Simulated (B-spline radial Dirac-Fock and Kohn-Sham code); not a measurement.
**The Og atom: differential elastic cross section for electrons at 52.6 keV**

Calculated with a B-spline atomic structure program, using relativistic (Dirac) partial waves in the static field of the Dirac-Fock atom with Furness-McCarthy exchange, without polarisation or absorption potentials.

The run's input, task.json:

```json
{"items": [{
  "Z": 118,
  "q": 0,
  "cfg": [[1, 0, 2], [2, 0, 2], [2, 1, 6], [3, 0, 2], [3, 1, 6], [3, 2, 10], [4, 0, 2], [4, 1, 6], [4, 2, 10], [4, 3, 14], [5, 0, 2], [5, 1, 6], [5, 2, 10], [5, 3, 14], [6, 0, 2], [6, 1, 6], [6, 2, 10], [7, 0, 2], [7, 1, 6]],
  "A": 295,
  "rrms": 6.1352,
  "do": "elastic",
  "energies": [[52600.0, 0]],
  "theta": [5, 10, 15, 20, 25, 30, 35, 40, 45, 50, 55, 60, 65, 70, 75, 80, 85, 90, 95, 100, 105, 110, 115, 120, 125, 130, 135, 140, 145, 150, 155, 160, 165, 170, 175]
}]}
```

Command: `python xray2_run.py task.json out`

| θ (°) | dσ/dΩ (Å²/sr) | Sherman function |
| --- | --- | --- |
| 5 | 2.13 | 0.000 |
| 10 | 0.253 | 0.003 |
| 15 | 0.0708 | 0.006 |
| 20 | 0.0290 | -0.001 |
| 25 | 0.0149 | -0.018 |
| 30 | 0.00855 | -0.039 |
| 35 | 0.00525 | -0.052 |
| 40 | 0.00337 | -0.048 |
| 45 | 0.00224 | -0.018 |
| 50 | 0.00153 | 0.042 |
| 55 | 0.00108 | 0.129 |
| 60 | 0.000784 | 0.234 |
| 65 | 0.000588 | 0.337 |
| 70 | 0.000456 | 0.413 |
| 75 | 0.000368 | 0.438 |
| 80 | 0.000308 | 0.394 |
| 85 | 0.000269 | 0.277 |
| 90 | 0.000244 | 0.101 |
| 95 | 0.000230 | -0.105 |
| 100 | 0.000224 | -0.310 |
| 105 | 0.000225 | -0.487 |
| 110 | 0.000231 | -0.620 |
| 115 | 0.000240 | -0.706 |
| 120 | 0.000252 | -0.748 |
| 125 | 0.000266 | -0.753 |
| 130 | 0.000281 | -0.730 |
| 135 | 0.000297 | -0.686 |
| 140 | 0.000312 | -0.627 |
| 145 | 0.000327 | -0.559 |
| 150 | 0.000341 | -0.485 |
| 155 | 0.000353 | -0.407 |
| 160 | 0.000364 | -0.327 |
| 165 | 0.000372 | -0.245 |
| 170 | 0.000378 | -0.164 |
| 175 | 0.000382 | -0.082 |

The total elastic cross section is 0.530 Å², the first transport cross section 0.00705 Å² and the second, weighted with (3/2) sin²θ, 0.0130 Å². The mean deflection is ⟨1 − cos θ⟩ = 0.0133, and 0.32 % of the collisions scatter beyond 90°.

On this grid of angles the cross section has a minimum near 100°.
